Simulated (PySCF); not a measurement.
A single-point calculation

[Ce(CO3)]2+ (singlet). PySCF 2.14.0, RKS B3LYP, Ce lcecp-2-SVP with ECP46, O def2-SVP, C def2-SVP; non-relativistic Hamiltonian with scalar-relativistic core potentials where named; density fitting; no spin-orbit coupling. Purpose: level B3LYP.

```python
mol = gto.M(atom='''
Ce     0.00000     0.00000    -0.52985
O      1.08425    -0.00000     1.13261
O     -1.08425     0.00000     1.13261
C      0.00000     0.00000     2.05082
O     -0.00000     0.00000     3.20032''',
    basis={'Ce': 'lcecp-2-SVP', 'O': 'def2-SVP', 'C': 'def2-SVP'},
    ecp={'Ce': 'lcecp-2-SVP'},
    charge=2, spin=0)
mf = dft.RKS(mol, xc='B3LYP')
mf.grids.atom_grid = (75, 302)  # f atoms: unpruned, at least (60, 302)
mf = mf.density_fit()  # fitting sets: Ce AutoAux, O def2-universal-JKFIT, C def2-universal-JKFIT
mf.conv_tol = 1e-08; mf.max_cycle = 55
mf.kernel(dm0)  # dm0: converged density of the relaxed state
mf.nuc_grad_method().kernel()
```

Run from Python with OMP_NUM_THREADS=2; the lines above give its settings. Where DIIS fails, smearing, a level shift and second-order steps follow.
It took 3.6 s on 2 threads of Arm Neoverse V1 (shared host), from an already converged density.

(1) What does the SCF print?

The large-core potential holds the 4f shell empty.

(2) What are the Mulliken charges and spins?

(3) What forces act on the atoms (eV/Å)?

The geometry was relaxed with PBE0 (Ce lcecp-2-SVP with ECP46, O def2-SVP, C def2-SVP).

Results:

(1) 
```
init E= -301.427184917051
cycle= 1 E= -301.427885608701  delta_E= -0.000701  |g|= 0.0469  |ddm|= 0.112
cycle= 2 E= -301.4260414184  delta_E= 0.00184  |g|= 0.103  |ddm|= 0.0994
cycle= 3 E= -301.428225517236  delta_E= -0.00218  |g|= 0.0142  |ddm|= 0.0848
cycle= 4 E= -301.428280715014  delta_E= -5.52e-05  |g|= 0.00472  |ddm|= 0.0146
...
cycle= 7 E= -301.428285223208  delta_E= -1.06e-08  |g|= 3.93e-05  |ddm|= 0.00021
cycle= 8 E= -301.428285223627  delta_E= -4.19e-10  |g|= 7.92e-06  |ddm|= 4.59e-05
Extra cycle  E= -301.42828522362  delta_E= 6.71e-12  |g|= 1.06e-05  |ddm|= 1.81e-05
converged SCF energy = -301.42828522362
```

(2) 
```csv
atom,charge (e),spin (e)
Ce1,2.087,0.000
O2,-0.341,0.000
O3,-0.341,0.000
C4,0.493,0.000
O5,0.101,0.000
```

(3) 
```
Ce   0.00  0.00 -0.81
O    0.52  0.00  0.10
O   -0.52  0.00  0.10
C    0.00  0.00  0.17
O    0.00  0.00  0.44
```
Forces carry noise of the integration grid, about 0.01 to 0.03 eV/Å.
